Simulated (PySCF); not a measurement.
How do the members of this family differ from one of them?

PySCF, CAM-B3LYP/def2-SVPD, density fitting, gas phase; each molecule at its own PBE0-D3(BJ)/def2-SVP geometry, one conformer. Singlet excitations by full TDDFT with frozen cores, triplets by Tamm–Dancoff TDDFT and ionisation energies by ΔSCF, from the lowest of the holes tried. 

Reference: `B1CCC[C@@H](C2CC2)C1`, with HOMO energy -9.05 eV, LUMO energy 0.42 eV, lowest singlet excitation 5.81 eV, lowest triplet excitation 5.33 eV, mean polarisability 102.9 au and vertical ionisation energy 9.69 eV.

Changes against it:

```
                    molecule  Δ HOMO energy (eV)  Δ LUMO energy (eV)  Δ lowest singlet excitation (eV)  Δ lowest triplet excitation (eV)  Δ mean polarisability (au)  Δ vertical ionisation energy (eV)
[SiH3]N([SiH3])[C@@H]1CBCCC1               +0.89               -0.20                             -0.20                             -0.03                       +26.9                              -1.10
             COC[C@H]1CBCCC1               +0.38               -0.08                             -0.02                             -0.01                        -3.6                              -0.29
           CB(C)[C@H]1CBCCC1               +0.33               -0.04                             -0.29                             -0.21                        +5.1                              -0.37
          C=C(C)[C@H]1CBCCC1               +0.75               -0.06                              0.00                             -1.01                        +3.2                              -0.69
```

Rows whose labels were lost:

```
row  Δ HOMO energy (eV)  Δ LUMO energy (eV)  Δ lowest singlet excitation (eV)  Δ lowest triplet excitation (eV)  Δ mean polarisability (au)  Δ vertical ionisation energy (eV)
  P               +0.03               -0.41                             +0.03                             +0.03                        -9.9                              +0.30
  Q               +0.41               -0.03                             -0.01                             -0.99                        +4.2                              -0.30
```

Q: Which row belongs to which of `Br[C@@H]1CBCCC1` and `C=CC[C@@H]1CBCCC1`?

A: P = `Br[C@@H]1CBCCC1` and Q = `C=CC[C@@H]1CBCCC1`. P and Q are told apart most clearly by the mean polarisability (-9.9 against +4.2 au).

Q: Which row has the smallest HOMO–LUMO gap and which the largest, and does the HOMO or the LUMO shift more there?

A: Smallest, counted from the reference: `[SiH3]N([SiH3])[C@@H]1CBCCC1`, -1.09 eV (HOMO +0.89, LUMO -0.20), the larger shift being that of the HOMO. Largest: `CB(C)[C@H]1CBCCC1`, -0.37 eV (HOMO +0.33, LUMO -0.04), the larger shift being that of the HOMO. The gap of the reference itself lies above all of them.

Timing: 7 timed runs behind this (TDDFT CAM-B3LYP/def2-SVPD; inputs of 17 to 25 atoms) took 4.3 to 12 min of wall time each (median 8.4 min), on one thread of Arm Neoverse V1 or Arm Neoverse V2. The hosts were shared with other jobs, which can slow a run.
